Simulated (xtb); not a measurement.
C6H5, charge +1, singlet, at a GFN2-xTB geometry (a state made from the parent by changing its charge). Base run: GFN2-xTB in xtb.

xtb was given this input:
```
$ xtb mol.xyz --gfn 2 --chrg 1 --json

# file mol.xyz
11

C     -1.20625571     0.30686346     0.01768822
C     -0.47037511     1.40125300     0.00954867
C      0.89466640     1.01448359    -0.01054969
C      1.25177523    -0.31844333    -0.01835571
C      0.30117292    -1.31869719    -0.00698579
C     -1.08274824    -1.00614870     0.01322593
H     -0.76997613     2.43505510     0.01592288
H      1.62193312     1.81476787    -0.01917587
H      2.30089124    -0.58533149    -0.03373968
H      0.55764352    -2.36923774    -0.01278488
H     -1.83990468    -1.77111870     0.02234774
```

The base run was repeated with changes; each row names its change, and settings that it needs were set with it.

| change | ΔE vs base (kcal/mol) | HOMO-LUMO gap (eV) | G_solv (kcal/mol) | SCF cycles |
|---|---|---|---|---|
| base | 0.000 | 2.34 | - | 12 |
| alpb = dmf | -50.29 | 2.36 | -50.60 | 11 |
| alpb = acetone | -49.33 | 2.36 | -49.54 | 11 |
| etemp = 1000 | 0.000 | 2.34 | - | 12 |
| etemp = 10000 | -30.66 | 2.80 | - | 10 |
| gbsa = methanol | -54.70 | 2.35 | -54.82 | 11 |
| gbsa = acetonitrile | -53.95 | 2.36 | -54.11 | 11 |
| acc = 0.1 | 0.000 | 2.34 | - | 13 |

ALPB and GBSA are two models with their own fitted parameters for each solvent, which aren't always the measured dielectric constant.
